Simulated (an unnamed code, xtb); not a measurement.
C3H2FNa: which of two structures lies lower

Structure a: a singlet given by its coordinates. Structure b: `FCC#[C][Na]`, a singlet. Both are isolated molecules in the gas phase, relaxed with PBE0-D3(BJ)/def2-SVP.

a (Å):

```yaml
atoms:
  - { symbol: C, position_ang: [2.3672, 0.1473, -0.9567] }
  - { symbol: C, position_ang: [1.3486, 0.1202, -1.9794] }
  - { symbol: C, position_ang: [0.2931, 0.1832, -2.6423] }
  - { symbol: F, position_ang: [1.7374, 0.5591, 0.2770] }
  - { symbol: Na, position_ang: [-0.4583, 0.8220, -0.5286] }
  - { symbol: H, position_ang: [3.1690, 0.8818, -1.1343] }
  - { symbol: H, position_ang: [2.8188, -0.8341, -0.7402] }
```

Close contacts (Å): C1–C2 1.44, C1–F4 1.45, C2–C3 1.25, C2–Na5 2.42, C3–Na5 2.33, F4–Na5 2.35, C1–H6 1.10, C1–H7 1.10.

b (Å):

```xyz
7

C     1.5299   -2.3156    1.6207
C     0.3502   -2.2389    1.9717
C    -1.0427   -2.1343    2.3742
F    -1.4058   -3.0852    3.3105
Na    3.6691   -2.5939    1.1020
H    -1.2475   -1.1398    2.8125
H    -1.7103   -2.2546    1.5008
```

Question: Estimate which is lower in electronic energy at CCSD(T)/def2-SVP + ΔMP2/def2-TZVPP, and by roughly how much.

Answer: Too close to call at this level: CCSD(T)/def2-SVP + ΔMP2/def2-TZVPP gives E(b) − E(a) = −0.023 eV.

Level by level:

```
                             level              geometry  E(b) − E(a) (eV)  departure from the last row (eV)  job, with rough time for the two
              PBE0-D3(BJ)/def2-SVP  PBE0-D3(BJ)/def2-SVP              +0.043                            +0.066                optimisation, 57 s
                       HF/def2-SVP  PBE0-D3(BJ)/def2-SVP              −0.009                            +0.014           part of the CCSD(T) run
                      MP2/def2-SVP  PBE0-D3(BJ)/def2-SVP              +0.058                            +0.080           part of the CCSD(T) run
                  CCSD(T)/def2-SVP  PBE0-D3(BJ)/def2-SVP              +0.077                            +0.099                      single point
CCSD(T)/def2-SVP + ΔMP2/def2-TZVPP  PBE0-D3(BJ)/def2-SVP              −0.023                                                  single point, 27 s
```

The largest departure from CCSD(T)/def2-SVP + ΔMP2/def2-TZVPP is that of CCSD(T)/def2-SVP, 0.099 eV. Levels run at GFN2-xTB geometries aren't shown. The last row adds to CCSD(T) the change of the MP2 difference between the two basis sets, here −0.099 eV.

With harmonic frequencies from PBE0-D3(BJ)/def2-SVP (ideal gas, rigid rotor, one conformer each, 298.15 K, 1 atm): the zero-point term adds +0.008 eV; ΔH is −0.009 and ΔG −0.047 eV.

The correlated steps freeze 5 core orbitals; the last core shell of Na is correlated, in a basis made for valence electrons. Run with the unnamed code; the last row on 1 thread of Arm Neoverse V1 on a shared host.

Run times: 14 timed runs behind this (inputs of 7 atoms), on one thread of Arm Neoverse V1. The machines were shared, so the times are rough. The unnamed code was a development build.
